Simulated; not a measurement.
# Molecular dynamics of H₅OSn

Input:

```yaml
crystal:
  periodic: [false, false, false]
  atoms:
    - { symbol: Sn, position_ang: [-0.003728, -0.002447, 0.06333] }
    - { symbol: H, position_ang: [-0.003588, 0.028588, 1.912363] }
    - { symbol: H, position_ang: [1.611405, -0.023136, -0.490751] }
    - { symbol: H, position_ang: [-0.809842, 1.388301, -0.512605] }
    - { symbol: H, position_ang: [-0.818011, -1.408359, -0.472653] }
    - { symbol: O, position_ang: [-0.021046, 0.025412, 3.286661] }
    - { symbol: H, position_ang: [-0.467789, -0.809459, 3.402555] }
magnetization:
  spin_polarized: true
  initial_magnetization: 1
basis:
  gaussian: { orbitals: def2-mTZVP }
hamiltonian:
  xc: hf
md:
  timestep: 0.5
  n_steps: 200
  ensemble: nve
  temperature: 300.0
  initial_velocities: maxwell_boltzmann
  seed: 2200
```

Launched with:

```bash
$ dft run input.yaml --threads 1 --pin off --max-ram 2048MiB --backend cpu --events-out ev --progress --plain --runs-dir out
```

It starts at the highest image of a converged band. Of that band: Neighbouring images differ by up to 1.6 eV, so the band resolves the path poorly. A vibrational analysis at the climbing image gives one clearly imaginary mode, 2037i cm⁻¹: a first-order saddle point.

Output, in part (one step line in 3, the closing report, with atoms numbered from 0):

```
md step     0: t =     0.00 fs  T =   300.0 K  F+E_penalty+E_count = -7919.19115943 eV  E_kin = 0.193890 eV  conserved = -7918.99726943 eV  (116 SCF iters)
md step     3: t =     1.50 fs  T =   243.0 K  F+E_penalty+E_count = -7919.15375310 eV  E_kin = 0.157044 eV  conserved = -7918.99670943 eV  (37 SCF iters)
md step     6: t =     3.00 fs  T =   175.9 K  F+E_penalty+E_count = -7919.10991493 eV  E_kin = 0.113714 eV  conserved = -7918.99620059 eV  (37 SCF iters)
md step     9: t =     4.50 fs  T =   219.7 K  F+E_penalty+E_count = -7919.13751913 eV  E_kin = 0.141978 eV  conserved = -7918.99554064 eV  (35 SCF iters)
md step    12: t =     6.00 fs  T =   556.6 K  F+E_penalty+E_count = -7919.35257404 eV  E_kin = 0.359713 eV  conserved = -7918.99286075 eV  (39 SCF iters)
md step    15: t =     7.50 fs  T =  1652.6 K  F+E_penalty+E_count = -7920.06870390 eV  E_kin = 1.068094 eV  conserved = -7919.00060952 eV  (35 SCF iters)
md step    18: t =     9.00 fs  T =  1502.9 K  F+E_penalty+E_count = -7920.00250614 eV  E_kin = 0.971312 eV  conserved = -7919.03119402 eV  (35 SCF iters)
md step    21: t =    10.50 fs  T =  1096.6 K  F+E_penalty+E_count = -7919.72425676 eV  E_kin = 0.708708 eV  conserved = -7919.01554828 eV  (27 SCF iters)
md step    24: t =    12.00 fs  T =  1763.7 K  F+E_penalty+E_count = -7920.14602876 eV  E_kin = 1.139905 eV  conserved = -7919.00612417 eV  (36 SCF iters)
md step    27: t =    13.50 fs  T =   517.2 K  F+E_penalty+E_count = -7919.32708514 eV  E_kin = 0.334266 eV  conserved = -7918.99281912 eV  (36 SCF iters)
md step    30: t =    15.00 fs  T =   221.0 K  F+E_penalty+E_count = -7919.13685636 eV  E_kin = 0.142845 eV  conserved = -7918.99401138 eV  (32 SCF iters)
md step    33: t =    16.50 fs  T =   858.4 K  F+E_penalty+E_count = -7919.54770098 eV  E_kin = 0.554808 eV  conserved = -7918.99289253 eV  (35 SCF iters)
md step    36: t =    18.00 fs  T =  2248.3 K  F+E_penalty+E_count = -7920.47080548 eV  E_kin = 1.453083 eV  conserved = -7919.01772250 eV  (35 SCF iters)
md step    39: t =    19.50 fs  T =   659.5 K  F+E_penalty+E_count = -7919.40443927 eV  E_kin = 0.426237 eV  conserved = -7918.97820220 eV  (27 SCF iters)
md step    42: t =    21.00 fs  T =  2090.4 K  F+E_penalty+E_count = -7920.38934347 eV  E_kin = 1.351028 eV  conserved = -7919.03831542 eV  (26 SCF iters)
md step    45: t =    22.50 fs  T =  1481.6 K  F+E_penalty+E_count = -7919.95508597 eV  E_kin = 0.957589 eV  conserved = -7918.99749684 eV  (31 SCF iters)
md step    48: t =    24.00 fs  T =   484.9 K  F+E_penalty+E_count = -7919.30656710 eV  E_kin = 0.313419 eV  conserved = -7918.99314820 eV  (33 SCF iters)
md step    51: t =    25.50 fs  T =   694.5 K  F+E_penalty+E_count = -7919.44146554 eV  E_kin = 0.448877 eV  conserved = -7918.99258814 eV  (33 SCF iters)
md step    54: t =    27.00 fs  T =  2051.3 K  F+E_penalty+E_count = -7920.33197460 eV  E_kin = 1.325757 eV  conserved = -7919.00621720 eV  (29 SCF iters)
md step    57: t =    28.50 fs  T =  1459.4 K  F+E_penalty+E_count = -7919.96460913 eV  E_kin = 0.943184 eV  conserved = -7919.02142517 eV  (37 SCF iters)
md step    60: t =    30.00 fs  T =  1773.6 K  F+E_penalty+E_count = -7920.17901525 eV  E_kin = 1.146309 eV  conserved = -7919.03270642 eV  (28 SCF iters)
md step    63: t =    31.50 fs  T =  1978.4 K  F+E_penalty+E_count = -7920.28234514 eV  E_kin = 1.278661 eV  conserved = -7919.00368385 eV  (29 SCF iters)
md step    66: t =    33.00 fs  T =   651.8 K  F+E_penalty+E_count = -7919.41312621 eV  E_kin = 0.421242 eV  conserved = -7918.99188388 eV  (33 SCF iters)
md step    69: t =    34.50 fs  T =   829.6 K  F+E_penalty+E_count = -7919.52846768 eV  E_kin = 0.536155 eV  conserved = -7918.99231314 eV  (33 SCF iters)
md step    72: t =    36.00 fs  T =  2329.0 K  F+E_penalty+E_count = -7920.51553991 eV  E_kin = 1.505204 eV  conserved = -7919.01033595 eV  (29 SCF iters)
md step    75: t =    37.50 fs  T =  1457.4 K  F+E_penalty+E_count = -7919.94974112 eV  E_kin = 0.941945 eV  conserved = -7919.00779609 eV  (34 SCF iters)
md step    78: t =    39.00 fs  T =  2133.2 K  F+E_penalty+E_count = -7920.41388444 eV  E_kin = 1.378690 eV  conserved = -7919.03519481 eV  (27 SCF iters)
md step    81: t =    40.50 fs  T =  2055.3 K  F+E_penalty+E_count = -7920.33048270 eV  E_kin = 1.328344 eV  conserved = -7919.00213911 eV  (29 SCF iters)
md step    84: t =    42.00 fs  T =   769.8 K  F+E_penalty+E_count = -7919.48973125 eV  E_kin = 0.497546 eV  conserved = -7918.99218499 eV  (33 SCF iters)
md step    87: t =    43.50 fs  T =   924.0 K  F+E_penalty+E_count = -7919.58946297 eV  E_kin = 0.597184 eV  conserved = -7918.99227877 eV  (35 SCF iters)
md step    90: t =    45.00 fs  T =  2393.1 K  F+E_penalty+E_count = -7920.55547006 eV  E_kin = 1.546655 eV  conserved = -7919.00881534 eV  (28 SCF iters)
md step    93: t =    46.50 fs  T =  1631.3 K  F+E_penalty+E_count = -7920.06743488 eV  E_kin = 1.054333 eV  conserved = -7919.01310208 eV  (35 SCF iters)
md step    96: t =    48.00 fs  T =  2209.6 K  F+E_penalty+E_count = -7920.46345697 eV  E_kin = 1.428049 eV  conserved = -7919.03540834 eV  (27 SCF iters)
md step    99: t =    49.50 fs  T =  2185.5 K  F+E_penalty+E_count = -7920.41512265 eV  E_kin = 1.412459 eV  conserved = -7919.00266332 eV  (28 SCF iters)
md step   102: t =    51.00 fs  T =   835.0 K  F+E_penalty+E_count = -7919.53158046 eV  E_kin = 0.539645 eV  conserved = -7918.99193574 eV  (32 SCF iters)
md step   105: t =    52.50 fs  T =  1018.8 K  F+E_penalty+E_count = -7919.65079309 eV  E_kin = 0.658419 eV  conserved = -7918.99237383 eV  (32 SCF iters)
md step   108: t =    54.00 fs  T =  2507.5 K  F+E_penalty+E_count = -7920.63262639 eV  E_kin = 1.620575 eV  conserved = -7919.01205127 eV  (28 SCF iters)
md step   111: t =    55.50 fs  T =  1519.0 K  F+E_penalty+E_count = -7919.98186126 eV  E_kin = 0.981729 eV  conserved = -7919.00013217 eV  (27 SCF iters)
md step   114: t =    57.00 fs  T =  2331.4 K  F+E_penalty+E_count = -7920.54176037 eV  E_kin = 1.506769 eV  conserved = -7919.03499149 eV  (26 SCF iters)
md step   117: t =    58.50 fs  T =  2070.8 K  F+E_penalty+E_count = -7920.33967429 eV  E_kin = 1.338356 eV  conserved = -7919.00131863 eV  (29 SCF iters)
md step   120: t =    60.00 fs  T =   825.9 K  F+E_penalty+E_count = -7919.52601903 eV  E_kin = 0.533781 eV  conserved = -7918.99223769 eV  (33 SCF iters)
md step   123: t =    61.50 fs  T =  1047.0 K  F+E_penalty+E_count = -7919.66886218 eV  E_kin = 0.676651 eV  conserved = -7918.99221160 eV  (33 SCF iters)
md step   126: t =    63.00 fs  T =  2564.0 K  F+E_penalty+E_count = -7920.66904282 eV  E_kin = 1.657108 eV  conserved = -7919.01193526 eV  (29 SCF iters)
md step   129: t =    64.50 fs  T =  1536.7 K  F+E_penalty+E_count = -7919.99495344 eV  E_kin = 0.993141 eV  conserved = -7919.00181249 eV  (37 SCF iters)
md step   132: t =    66.00 fs  T =  2471.0 K  F+E_penalty+E_count = -7920.63543670 eV  E_kin = 1.596999 eV  conserved = -7919.03843799 eV  (28 SCF iters)
md step   135: t =    67.50 fs  T =  2214.4 K  F+E_penalty+E_count = -7920.43258998 eV  E_kin = 1.431190 eV  conserved = -7919.00140004 eV  (28 SCF iters)
md step   138: t =    69.00 fs  T =   905.4 K  F+E_penalty+E_count = -7919.57698230 eV  E_kin = 0.585181 eV  conserved = -7918.99180160 eV  (33 SCF iters)
md step   141: t =    70.50 fs  T =  1191.2 K  F+E_penalty+E_count = -7919.76229735 eV  E_kin = 0.769853 eV  conserved = -7918.99244403 eV  (32 SCF iters)
md step   144: t =    72.00 fs  T =  2694.2 K  F+E_penalty+E_count = -7920.75838655 eV  E_kin = 1.741269 eV  conserved = -7919.01711727 eV  (27 SCF iters)
md step   147: t =    73.50 fs  T =  1324.8 K  F+E_penalty+E_count = -7919.84027147 eV  E_kin = 0.856226 eV  conserved = -7918.98404531 eV  (27 SCF iters)
md step   150: t =    75.00 fs  T =  2503.2 K  F+E_penalty+E_count = -7920.65348486 eV  E_kin = 1.617798 eV  conserved = -7919.03568717 eV  (27 SCF iters)
md step   153: t =    76.50 fs  T =  1927.0 K  F+E_penalty+E_count = -7920.24514090 eV  E_kin = 1.245413 eV  conserved = -7918.99972778 eV  (44 SCF iters)
md step   156: t =    78.00 fs  T =   752.1 K  F+E_penalty+E_count = -7919.47755633 eV  E_kin = 0.486111 eV  conserved = -7918.99144534 eV  (33 SCF iters)
md step   159: t =    79.50 fs  T =  1211.4 K  F+E_penalty+E_count = -7919.77585914 eV  E_kin = 0.782924 eV  conserved = -7918.99293510 eV  (32 SCF iters)
md step   162: t =    81.00 fs  T =  2735.1 K  F+E_penalty+E_count = -7920.78687583 eV  E_kin = 1.767698 eV  conserved = -7919.01917831 eV  (28 SCF iters)
md step   165: t =    82.50 fs  T =  1182.5 K  F+E_penalty+E_count = -7919.74083248 eV  E_kin = 0.764252 eV  conserved = -7918.97658033 eV  (27 SCF iters)
md step   168: t =    84.00 fs  T =  2749.5 K  F+E_penalty+E_count = -7920.81695633 eV  E_kin = 1.777001 eV  conserved = -7919.03995490 eV  (27 SCF iters)
md step   171: t =    85.50 fs  T =  1966.5 K  F+E_penalty+E_count = -7920.26919458 eV  E_kin = 1.270930 eV  conserved = -7918.99826422 eV  (29 SCF iters)
md step   174: t =    87.00 fs  T =   819.5 K  F+E_penalty+E_count = -7919.52061881 eV  E_kin = 0.529654 eV  conserved = -7918.99096484 eV  (31 SCF iters)
md step   177: t =    88.50 fs  T =  1452.1 K  F+E_penalty+E_count = -7919.93242246 eV  E_kin = 0.938522 eV  conserved = -7918.99390087 eV  (29 SCF iters)
md step   180: t =    90.00 fs  T =  2856.0 K  F+E_penalty+E_count = -7920.87303264 eV  E_kin = 1.845830 eV  conserved = -7919.02720304 eV  (28 SCF iters)
md step   183: t =    91.50 fs  T =  1056.6 K  F+E_penalty+E_count = -7919.64417602 eV  E_kin = 0.682864 eV  conserved = -7918.96131222 eV  (53 SCF iters)
md step   186: t =    93.00 fs  T =  2734.2 K  F+E_penalty+E_count = -7920.79914632 eV  E_kin = 1.767102 eV  conserved = -7919.03204421 eV  (27 SCF iters)
md step   189: t =    94.50 fs  T =  1607.5 K  F+E_penalty+E_count = -7920.03497840 eV  E_kin = 1.038923 eV  conserved = -7918.99605557 eV  (29 SCF iters)
md step   192: t =    96.00 fs  T =   693.3 K  F+E_penalty+E_count = -7919.43922403 eV  E_kin = 0.448107 eV  conserved = -7918.99111730 eV  (30 SCF iters)
md step   195: t =    97.50 fs  T =  1491.6 K  F+E_penalty+E_count = -7919.95897677 eV  E_kin = 0.964004 eV  conserved = -7918.99497318 eV  (29 SCF iters)
md step   198: t =    99.00 fs  T =  2773.0 K  F+E_penalty+E_count = -7920.82191761 eV  E_kin = 1.792217 eV  conserved = -7919.02970035 eV  (35 SCF iters)
md step   200: t =   100.00 fs  T =  1490.6 K  F+E_penalty+E_count = -7919.96487950 eV  E_kin = 0.963387 eV  conserved = -7919.00149274 eV  (40 SCF iters)
Total energy: -7919.96487950 eV, -291.0533409767 hartree
Atom 0 at    -0.012354    -0.021282    -0.114342 Å, force    -0.676034     1.010817     0.500440 eV/Å
Atom 1 at     0.030203     0.727929     4.703139 Å, force    -0.137013    13.559490     5.405569 eV/Å
Atom 2 at     1.617895     0.378290    -0.418986 Å, force     0.054107    -0.018328    -0.096010 eV/Å
Atom 3 at    -0.893327     1.443814     0.450559 Å, force     0.583839    -0.752594    -0.105432 eV/Å
Atom 4 at    -0.903463    -0.447524    -1.490968 Å, force     0.050039    -0.246754    -0.317875 eV/Å
Atom 5 at     0.042928    -0.020294     4.417255 Å, force     0.610370   -13.410745    -4.316750 eV/Å
Atom 6 at    -0.338671     0.017082     3.574377 Å, force    -0.485308    -0.141886    -1.069942 eV/Å
Dipole moment:    -0.065064     0.160542    -0.202466 e Å
```

All steps were run. The conserved energy wandered by up to 6.1 meV per atom (net -0.6 meV per atom), which is poor conservation. The kinetic energy rose, since the run started high on the potential surface and went downhill. It ends in pieces (H2O + H3Sn), so much of that is their flight and rotation, not heat. A run of 0.1 ps of so small a system gives no equilibrium averages.

Between its relaxed ends the band would form H2–O6 and break Sn1–H2. These pairs go: H2–O6 1.37 → 0.80 Å, Sn1–H2 1.85 → 4.88 Å. In the last frame they stand as after the step (other bonds may differ from the relaxed reactants and products). These pairs come and go: their bonding changes 22 times, last at 97 of 100 fs, so the outcome isn't settled. It ends as H2O + H3Sn. Pairs count as bonded within 1.25 times the sum of covalent radii (0.12 Å more for H–H).

Last frame:

```xyz
7
Properties=species:S:1:pos:R:3
Sn -0.012 -0.021 -0.114
H 0.030 0.728 4.703
H 1.618 0.378 -0.419
H -0.893 1.444 0.451
H -0.903 -0.448 -1.491
O 0.043 -0.020 4.417
H -0.339 0.017 3.574
```

Run time: 4.9 min on 1 thread of Arm Neoverse V2, with other jobs on the host, peak memory 0.15 GiB.
